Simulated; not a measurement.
`BN(CC=C)[SiH2]Cl`. The species carries charge 0 and has multiplicity 1.

Z-matrix (Å, degrees):
```
C
N 1 1.460
C 1 1.496 2 115.0
H 1 1.098 2 109.6 3 -122.9
H 1 1.096 2 108.7 3 122.0
Si 2 1.736 1 118.6 3 98.3
B 2 1.403 1 120.4 3 -83.4
C 3 1.323 1 126.5 2 2.7
H 3 1.088 1 114.0 2 -178.0
Cl 6 2.055 2 112.5 1 -73.1
H 6 1.481 2 108.5 1 43.7
H 6 1.474 2 108.9 1 167.1
H 7 1.197 2 119.2 1 -2.9
H 7 1.196 2 119.1 1 177.9
H 8 1.084 3 122.0 1 -1.3
H 8 1.083 3 120.9 1 179.4
```

Task: List the harmonic frequencies (cm⁻¹, unscaled) at PBE0-D4/def2-TZVP. (Estimate.)

Result: The calculation gave: 20, 72, 125, 155, 185, 277, 345, 387, 467, 535, 562, 593, 618, 734, 757, 885, 895, 937, 953, 958, 990, 1010, 1031, 1078, 1146, 1219, 1294, 1321, 1378, 1411, 1442, 1481, 1732, 2245, 2289, 2573, 2659, 3023, 3061, 3156, 3171, 3254.

Task: Is this a minimum?

Result: Yes, all 42 modes are real.

Task: Give the ideal-gas thermochemistry at 298.15 K and 1 bar (rigid rotor, harmonic oscillator; point group C1, symmetry number 1).

Result: Zero-point energy 313.6 kJ/mol; H(298) − E = 340.1 kJ/mol; entropy 403.4 J/(mol·K), of which translation 169.9, rotation 121.3, vibration 112.2; G(298) − E = 219.9 kJ/mol. Modes under 100 cm⁻¹ are hindered rotations or soft bends, so the harmonic entropy is rough.

Task: And at 400, 500, 600, 800 and 1000 K?

Result: 
| T (K) | H − E (kJ/mol) | S (J/mol/K) | G − E (kJ/mol) |
| --- | --- | --- | --- |
| 400 | 356.6 | 450.8 | 176.3 |
| 500 | 376.1 | 494.1 | 129.0 |
| 600 | 398.2 | 534.4 | 77.6 |
| 800 | 448.6 | 606.5 | -36.7 |
| 1000 | 505.0 | 669.4 | -164.4 |

Task: Rotational constants (cm⁻¹)?

Result: 0.07573, 0.0457, 0.03452.

Wall times of runs on this molecule (16 atoms): PBE0-D4/def2-TZVP relaxation, 2.1 min; PBE0-D4/def2-TZVP vibrational analysis, 6.7 min. They ran on 8 threads of Arm Neoverse V1. The hosts were shared with other jobs. The program was a development build.
